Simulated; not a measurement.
Results of a calculation; reference values are marked as such.
Task: The mean radii <r> (bohr) of the occupied orbitals of an atom or ion are listed with their occupations. Code: a radial shooting solver on a logarithmic mesh with Libxc functionals. Model: non-relativistic Kohn-Sham, LB94 model potential, spin-polarised, spherical densities, point nucleus.

| orbital | occ. | <r> |
|---|---|---|
| 1s down | 1 | 0.01698 |
| 1s up | 1 | 0.01698 |
| 2s up | 1 | 0.07111 |
| 2s down | 1 | 0.07109 |
| 2p up | 3 | 0.05997 |
| 2p down | 3 | 0.05996 |
| 3s down | 1 | 0.1751 |
| 3s up | 1 | 0.1751 |
| 3p up | 3 | 0.1660 |
| 3p down | 3 | 0.1660 |
| 3d up | 5 | 0.1439 |
| 3d down | 5 | 0.1440 |
| 4s up | 1 | 0.3452 |
| 4s down | 1 | 0.3451 |
| 4p up | 3 | 0.3406 |
| 4p down | 3 | 0.3404 |
| 4d up | 4 | 0.3270 |

Name the element and its charge. Open shells, if any, are filled with parallel spins first.

Result: Z = 89, actinium, charge +49: Ac49+ in [Kr] 4d4. The 1s radius gives Z: for a bare nucleus <r> = 1.5/Z, 0.01685 bohr for Z = 89, and screening makes it slightly larger (0.01698 here). The occupations add up to 40, and the charge is Z minus that.

Cost: the calculation behind this took 0.14 s on one thread (processor not recorded).
